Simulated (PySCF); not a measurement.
A side-by-side comparison of computed properties.

First species: CHF3O.
InChI=1S/CHF3O/c2-1(3,4)5/h5H

Second species: C₂H₁₀F₂OSi₃.
Bonds: F1–C2, C2–F3, C2–O4, O4–C5, C5–Si6, C5–Si7, C5–Si8. Hydrogens: H9 on C2; H10, H11, H12 on Si6; H13, H14, H15 on Si7; H16, H17, H18 on Si8.

Levels: PBE0/pcSseg-1 for dipole moment, HOMO energy, LUMO energy and HOMO–LUMO gap; GFN2-xTB for rotational constant A and rotational constant C. Geometries: GFN2-xTB. All species are isolated and taken at one optimised geometry, non-relativistic unless stated. Electronic properties by PySCF.

The conformers computed, where there is a choice (atom-mapped SMILES and torsion angles):
- `[OH:1][C:2]([F:3])([F:4])[F:5]`: H–O1–C2–F3 -60°
- `[F:1][CH:2]([F:3])[O:4][C:5]([SiH3:6])([SiH3:7])[SiH3:8]`: F1–C2–O4–C5 88°, C2–O4–C5–Si6 -53°

```
             property   column X   column Y
        dipole moment     2.25 D     2.77 D
          HOMO energy  -10.71 eV   -8.24 eV
          LUMO energy    0.79 eV   -0.17 eV
        HOMO–LUMO gap   11.50 eV    8.07 eV
rotational constant A  5.735 GHz  1.340 GHz
rotational constant C  5.636 GHz  0.774 GHz
```

(1) Which column belongs to which species?

(2) How does each property change from the first species to the second?

## Answers

(1) Column X is the first species and column Y the second. The first has 6 atoms and 42 electrons, the second 18 and 90.

(2) dipole moment +0.52 D; HOMO energy +2.47 eV; LUMO energy -0.96 eV; HOMO–LUMO gap -3.43 eV; rotational constant A -4.395 GHz; rotational constant C -4.862 GHz.

On the first: In atomic units the dipole is 0.88 e·bohr (1 au = 2.5417 D). A dipole of 2.25 D is allowed in Cs, and pure rotational transitions are dipole-allowed.

On the second: The dipole matches unit charges of opposite sign 0.58 Å apart (1 e·Å = 4.8032 D). A dipole of 2.77 D is allowed in C1, and pure rotational transitions are dipole-allowed.

Of two timed runs behind this (PBE0/pcSseg-1 NMR shielding; inputs of 6 to 18 atoms), the shorter needed 7.1 s of wall time and the longer 2.2 min, on one thread of Intel Xeon at 2.5 GHz (where recorded). Some hosts were shared, so the times are rough.
